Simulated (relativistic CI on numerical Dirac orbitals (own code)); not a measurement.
# Sensitivity of the levels of Es⁶⁰⁺ to α and to the nuclear radius

Computed by Dirac-Coulomb-Breit CI, separate exchange-only KLI orbitals for each configuration, derivatives by finite differences, unscaled Slater integrals, QED left out (own radial code, finite nucleus).

CI space (outside the closed core [Ar] 3d10): 4s²4p⁶4d³, 4s²4p⁶4d²4f, 4s²4p⁵4d⁴, 4s²4p⁶4d4f², 4s4p⁶4d⁴, 4p⁶4d⁵, 4s²4p⁶4d4f5s, 4s²4p⁶4d²5s. Levels of other configurations are missing.

With x = (α/α₀)² − 1 an excitation energy changes as ω = ω₀ + qx; K = 2q/ω₀ is the relative enhancement. Terms are leading LS components, so labels can repeat. The field-shift factor is F = δν/δ⟨r²⟩ for the transition from the lowest level.

Lowest level 4s²4p⁶4d³ ²D3/2.

```
           Level  ω₀ (cm⁻¹)   q (cm⁻¹)  F (GHz/fm²)
 4s²4p⁶4d³ ⁴F5/2     647669     718700         83.1
 4s²4p⁶4d³ ⁴P3/2     673661     717000         82.1
 4s²4p⁶4d³ ⁴P1/2     701163     718000         80.8
 4s²4p⁶4d³ ²H9/2     701444     713700         85.5
 4s²4p⁶4d³ ²G7/2     702702     719300         83.6
 4s²4p⁶4d³ ²D5/2     819897     728100           84
 4s²4p⁶4d³ ⁴F7/2    1337455  1.436e+06          167
 4s²4p⁶4d³ ⁴F9/2    1365754  1.437e+06          168
 4s²4p⁶4d³ ⁴P3/2    1382608  1.439e+06          164
 4s²4p⁶4d³ ²P1/2    1398465   1.44e+06          164
 4s²4p⁶4d³ ⁴P5/2    1400085  1.436e+06          161
4s²4p⁶4d³ ²H11/2    1414088  1.434e+06          171
 4s²4p⁶4d³ ²F7/2    1451922  1.436e+06          165
```

At this charge energies of transitions that change n are usually good to better than 1 %, and those within a shell (Δn = 0) to a few per cent.

Task: Which transition from the lowest level has the largest |K|?

Result: 4s²4p⁶4d³ ⁴F5/2 at 647669 cm⁻¹, K = 2.22.
